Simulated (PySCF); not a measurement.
Si(Cl)(Me)(OH)(NH2) (CH6ClNOSi), SMILES C[Si](N)(O)Cl. Heavy atoms are numbered as in [CH3:1][Si:2]([NH2:3])([OH:4])[Cl:5]. Hydrogens are named by the atom that carries them.

Coordinates come from a PBE0-D3(BJ)/def2-SVP optimisation. This is a generated structure with no PubChem entry under its InChIKey; it may be hypothetical. The values are those of a single conformer.

Computed with PBE/def2-TZVP run with PySCF.

ESP charges are fitted to the potential on shells at 1.4 to 2.0 van der Waals radii. Atomic charges (e), one atom of each kind:

```json
[
 {"atom": "C1 (CH3)", "ESP fit": "-0.80", "Löwdin": "-0.44", "Mulliken": "-0.47", "meta-Löwdin": "-0.64"},
 {"atom": "Si2", "ESP fit": "0.81", "Löwdin": "-0.35", "Mulliken": "0.58", "meta-Löwdin": "1.17"},
 {"atom": "N3 (NH2)", "ESP fit": "-1.02", "Löwdin": "-0.24", "Mulliken": "-0.57", "meta-Löwdin": "-0.73"},
 {"atom": "O4 (OH)", "ESP fit": "-0.65", "Löwdin": "-0.09", "Mulliken": "-0.46", "meta-Löwdin": "-0.73"},
 {"atom": "Cl5", "ESP fit": "-0.22", "Löwdin": "0.21", "Mulliken": "-0.26", "meta-Löwdin": "-0.33"},
 {"atom": "H on C1", "ESP fit": "0.20", "Löwdin": "0.14", "Mulliken": "0.13", "meta-Löwdin": "0.14"},
 {"atom": "H on N3", "ESP fit": "0.38", "Löwdin": "0.16", "Mulliken": "0.23", "meta-Löwdin": "0.24"},
 {"atom": "H on O4", "ESP fit": "0.44", "Löwdin": "0.18", "Mulliken": "0.31", "meta-Löwdin": "0.35"}
]
```

Question: Give the Mayer and Wiberg (Löwdin basis) orders of the bonds. (Estimate from the structure and the level; the computed values follow.)

Answer: 
| bond | Mayer | Wiberg |
|---|---|---|
| C1–Si2 | 0.99 | 1.20 |
| Si2–N3 | 1.19 | 1.53 |
| Si2–O4 | 1.26 | 1.66 |
| Si2–Cl5 | 1.14 | 1.75 |
